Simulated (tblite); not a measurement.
Compound: C4H11PSi.
Cartesian coordinates in Å at the GFN2-xTB level; atoms count from 1:
```
atom  x, y, z in Å
C1    -1.258    1.465    0.013
C2    -0.628    0.120   -0.305
C3    -1.470   -1.118    0.036
P4     0.050   -2.067    0.584
C5     0.589   -0.264    0.560
Si6    2.321    0.183   -0.071
H7    -2.138    1.631   -0.605
H8    -0.545    2.266   -0.173
H9    -1.559    1.507    1.059
H10   -0.352    0.095   -1.365
H11   -2.119   -0.939    0.895
H12   -2.060   -1.556   -0.768
H13    0.483   -2.330   -0.730
H14    0.444    0.114    1.579
H15    2.427    1.644   -0.120
H16    3.330   -0.377    0.824
H17    2.477   -0.362   -1.422
```

Level: GFN2-xTB in tblite, geometry and Hessian alike; calculated harmonic values, unscaled, isolated species. The method is semi-empirical: single wavenumbers can be off by several per cent or more. Modes of hydrogen on phosphorus and silicon can be 10 to 20 % off. One conformer, not necessarily the lowest.

Harmonic wavenumbers (cm⁻¹): 79.2, 99.2, 146.9, 199.8, 232.4, 293.0, 427.8, 452.0, 512.5, 538.5, 643.4, 721.0, 738.0, 767.9, 780.1, 789.2, 822.0, 842.9, 916.8, 924.0, 959.4, 1008.6, 1078.4, 1115.7, 1130.4, 1145.6, 1176.0, 1217.8, 1286.7, 1331.1, 1408.3, 1445.3, 1495.6, 1500.0, 2194.9, 2250.3, 2251.1, 2285.1, 2906.4, 2925.2, 2963.6, 2983.7, 3021.3, 3023.8, 3029.3.

A = 2669, B = 1958, C = 1227 MHz; mass 118.037 u (most abundant isotopes); point group C1, symmetry number 1.

Question: What is the zero-point energy?

Answer: Half the sum of the wavenumbers: 29030 cm⁻¹ = 83.00 kcal/mol.

Question: What is S at 298.15 K and 1 bar for an ideal gas of classical rigid rotors and harmonic oscillators?

Answer: Translation 40.24, rotation 28.31, vibration 21.25: S = 89.8 cal/(mol K).

Question: And Cp and H(298.15 K) − H(0)?

Answer: Cp = 33.85 cal/(mol K), of which vibrations give 25.90 (their classical limit is 45 R = 89.4); H(298.15 K) − H(0) = 5.95 kcal/mol without the zero-point energy, 3.58 from vibrations.

Question: Blend soft modes into free rotors: weight 1/[1 + (100 cm⁻¹/ν̃)⁴] for the oscillator and the rest for a rotor with moment μB/(μ + B), μ = h/(8π²ν), B = 10⁻⁴⁴ kg m². What vibrational entropy results?

Answer: 20.33 cal/(mol K) in place of 21.25, which changes −T·S at 298.15 K by +0.28 kcal/mol.

Question: How do the functions run with temperature in this model?

Answer: 
```
T (K)  S (cal/(mol K))  Cp (cal/(mol K))  H − H(0) (kcal/mol)  G − H(0) (kcal/mol)  ln q(vib)
  150             72.1              19.7                 2.01                -8.80       1.78
  250             84.3              29.1                 4.44               -16.63       3.69
  400            101.1              43.3                 9.89               -30.55       6.76
  600            121.5              57.3                20.04               -52.85      11.03
  900            147.5              70.7                39.42               -93.32      17.27
```

q(vib) and H(0) count from the zero-point level.

Question: Which modes carry the vibrational entropy at 298.15 K?

Answer: 79.2 cm⁻¹: 3.91; 99.2 cm⁻¹: 3.47; 146.9 cm⁻¹: 2.71; 199.8 cm⁻¹: 2.13; 232.4 cm⁻¹: 1.86; 293.0 cm⁻¹: 1.46 cal/(mol K); the other 39 give 5.71 together.

Question: What must be added to the electronic energy to get the Gibbs energy at 298.15 K and 1 bar?

Answer: ZPE + [H(298.15 K) − H(0)] − T·S = 83.00 + 5.95 − 26.77 = 62.18 kcal/mol.

Hindered rotation and anharmonicity are outside this model. Other conformers, if any are populated, would add a mixing term that is left out. The structure is chiral; the term R ln 2 for an equal mix with its mirror image is left out.

Hardware: one thread of an Arm Neoverse V2, shared host with 96 logical CPUs at a one-minute load of 66. Cost: 0.45 s wall. This covers the Hessian and the dipole derivatives.
